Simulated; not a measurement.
Reaction (substitution at a C–Sn bond): `NC#[C][SnH2][OH]` + NH₃ → `NC#CN` + `[OH][SnH3]`

Isolated molecules relaxed with PBE0-D4/def2-TZVP; ΔE leaves out vibrations. CBS: MP2 limit from def2 TZ/QZ plus the TZ coupled-cluster correction, frozen cores. This one scheme is used for every species. DFT in def2-TZVPP. Elements past krypton have def2 core potentials. For Sn outer-core shells are correlated without core-valence functions, which leaves a few kJ/mol of doubt a bond. One conformer a species, not always the lowest.

```csv
species,PBE0-D4 energy (Eh)
`NC#[C][SnH2][OH]`,-423.28951
NH₃,-56.51608
`NC#CN`,-187.90159
`[OH][SnH3]`,-291.87397
```

Problem. Work out ΔE.

Solution. ΔE = (-187.90159) + (-291.87397) − (-423.28951) − (-56.51608) = 0.03003 Eh = +78.8 kJ/mol. CCSD(T)/CBS gives +105.8 kJ/mol.

Largest T1 diagnostic among the species: 0.014.

In def2-TZVPP, CCSD(T) changes the Hartree–Fock value by +15.8 kJ/mol (the triples alone add +3.4 kJ/mol) and MP2 changes it by +22.2 kJ/mol. The D4 term adds +3.7 kJ/mol with B3LYP and +2.2 kJ/mol with PBE0; it sums over pairs of atoms, weighted by their polarisabilities, and B3LYP, whose exchange is more repulsive, gets the larger term. From PBE to PBE0 (25 % exact exchange), in def2-TZVPP and without D4, ΔE moves by +3.1 kJ/mol.

B3LYP here is the variant with VWN-RPA as its local correlation; programs differ in this.

Wall times of runs on species here (4 to 10 atoms): PBE0-D4/def2-TZVPP single point (4 runs), 0.46 to 2.2 s each; PBE0-D4/def2-TZVP relaxation (4 runs), 2.4 to 59 s each; CCSD(T)/def2-TZVPP single point (4 runs), 1.6 s to 2 min each; PBE0-D4/def2-TZVP vibrational analysis (3 runs), 7.5 to 62 s each. They ran on 2 to 4 threads of various AMD EPYC, Arm Neoverse and Intel Xeon processors. The hosts were shared, and the program was a development build.
